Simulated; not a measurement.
Reactions of CH$_{7}$BGeSe, SMILES `B[CH2][GeH2][SeH]`.

Computed with an electronic-structure code on PBE0-D4/def2-TZVP structures; ΔE is electronic, products minus reactants. CCSD(T)/CBS adds triple-zeta CCSD(T) − MP2 to the extrapolated MP2 energy (def2 sets, frozen cores). This one scheme is used for every species. DFT in def2-TZVPP. For Ge, Se outer-core shells are correlated without core-valence functions, which leaves a few kJ/mol of doubt a bond. Scalar relativity is left out up to krypton. Each species was taken in one conformer, which may not be the lowest.

| reaction | MP2/CBS(def2) (kJ/mol) | B2PLYP (kJ/mol) |
| --- | --- | --- |
| `B[CH2][GeH2][SeH]` + `[SeH][SiH2][SeH]` → `[SeH][SiH]([SeH])[SeH]` + `B[CH2][GeH3]` | -11 | -3 |
| `B[CH2][GeH2][SeH]` + `CCl` → `Cl[CH2][GeH2][SeH]` + `BC` | 28 | 26 |
| `B[CH2][GeH2][SeH]` + `C=CS` → `BSC=C` + `[CH3][GeH2][SeH]` | -90 | -93 |
| `B[CH2][GeH2][SeH]` + `C=C=CN` → `BNC=C=C` + `[CH3][GeH2][SeH]` | -134 | -141 |
| `B[CH2][GeH2][SeH]` + `O[SiH2][GeH3]` → `BO[SiH2][GeH3]` + `[CH3][GeH2][SeH]` | -118 | -127 |
| `B[CH2][GeH2][SeH]` + `C=N` → `BCC=N` + `[GeH3][SeH]` | 37 | 25 |

Give the CCSD(T)/CBS values in the same order. (Best estimate.)

Computed: -7, 28, -89, -134, -120, 33 kJ/mol.

Largest T1 diagnostic: 0.014, for `BSC=C`.

Wall-clock times of runs on species here (5 to 11 atoms): PBE0-D4/def2-TZVPP single point (17 runs), 0.75 to 8 s each; PBE0-D4/def2-TZVP vibrational analysis (14 runs), 11 s to 3.4 min each. They ran on 2 to 4 threads of various AMD EPYC, Arm Neoverse and Intel Xeon processors (where recorded). Some hosts were shared, and the program was a development build.
